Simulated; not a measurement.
Values are calculated unless marked as measured or tabulated.
Br III, 33 electrons, occupied as [Ar] 3d9 4s2 4p4 (not the ground configuration).

Code: a radial shooting solver on a logarithmic mesh with Libxc functionals. Model: scalar-relativistic Kohn-Sham, LDA (Slater exchange, Perdew-Wang correlation), spin-polarised, spherical densities, finite nucleus; open shells are filled with parallel spins first; Fermi nuclear charge, rms radius 4.1629 fm.

Energy parts (hartree):
part                       energy
total                 -2599.33505
kinetic                2654.83520
electron-nucleus      -6228.89427
Hartree                1062.08422
exchange-correlation    -87.36020

Orbitals (lengths in bohr, moments of r in powers of bohr; r(90%) holds 90 % of the orbital's charge):
[
 {"orbital": "1s up", "occ.": "1", "eigenvalue (hartree)": "-490.1049", "r(90%)": "0.0765", "<r>": "0.04280", "<r^2>": "0.002467"},
 {"orbital": "1s down", "occ.": "1", "eigenvalue (hartree)": "-490.0970", "r(90%)": "0.0765", "<r>": "0.04280", "<r^2>": "0.002467"},
 {"orbital": "2s up", "occ.": "1", "eigenvalue (hartree)": "-65.16275", "r(90%)": "0.293", "<r>": "0.1898", "<r^2>": "0.04249"},
 {"orbital": "2s down", "occ.": "1", "eigenvalue (hartree)": "-65.11700", "r(90%)": "0.293", "<r>": "0.1898", "<r^2>": "0.04246"},
 {"orbital": "2p up", "occ.": "3", "eigenvalue (hartree)": "-57.70774", "r(90%)": "0.270", "<r>": "0.1656", "<r^2>": "0.03356"},
 {"orbital": "2p down", "occ.": "3", "eigenvalue (hartree)": "-57.66952", "r(90%)": "0.270", "<r>": "0.1655", "<r^2>": "0.03354"},
 {"orbital": "3s up", "occ.": "1", "eigenvalue (hartree)": "-10.13405", "r(90%)": "0.814", "<r>": "0.5478", "<r^2>": "0.3449"},
 {"orbital": "3s down", "occ.": "1", "eigenvalue (hartree)": "-10.06691", "r(90%)": "0.815", "<r>": "0.5481", "<r^2>": "0.3453"},
 {"orbital": "3p up", "occ.": "3", "eigenvalue (hartree)": "-7.77470", "r(90%)": "0.850", "<r>": "0.5578", "<r^2>": "0.3640"},
 {"orbital": "3p down", "occ.": "3", "eigenvalue (hartree)": "-7.70720", "r(90%)": "0.851", "<r>": "0.5582", "<r^2>": "0.3645"},
 {"orbital": "3d up", "occ.": "5", "eigenvalue (hartree)": "-3.86648", "r(90%)": "0.934", "<r>": "0.5709", "<r^2>": "0.4006"},
 {"orbital": "3d down", "occ.": "4", "eigenvalue (hartree)": "-3.79505", "r(90%)": "0.934", "<r>": "0.5716", "<r^2>": "0.4014"},
 {"orbital": "4s up", "occ.": "1", "eigenvalue (hartree)": "-1.69207", "r(90%)": "2.24", "<r>": "1.527", "<r^2>": "2.646"},
 {"orbital": "4s down", "occ.": "1", "eigenvalue (hartree)": "-1.61804", "r(90%)": "2.26", "<r>": "1.535", "<r^2>": "2.680"},
 {"orbital": "4p up", "occ.": "3", "eigenvalue (hartree)": "-1.15843", "r(90%)": "2.61", "<r>": "1.755", "<r^2>": "3.524"},
 {"orbital": "4p down", "occ.": "1", "eigenvalue (hartree)": "-1.08951", "r(90%)": "2.66", "<r>": "1.779", "<r^2>": "3.633"}
]

The highest occupied level is 4p down at -29.647 eV. Spin moment in Bohr magnetons: 3. Summed over all electrons, <r^2> = 26.31 bohr^2, which gives a Langevin (diamagnetic) susceptibility term of -20.8 x 10^-6 cm^3/mol. The electron density at the nucleus is 4.479e+04 e/bohr^3 (large components only). The density falls to 0.001 e/bohr^3 at r = 3.51 bohr.

Time and hardware: the calculation behind this took 0.31 s of wall time on one thread (processor not recorded).
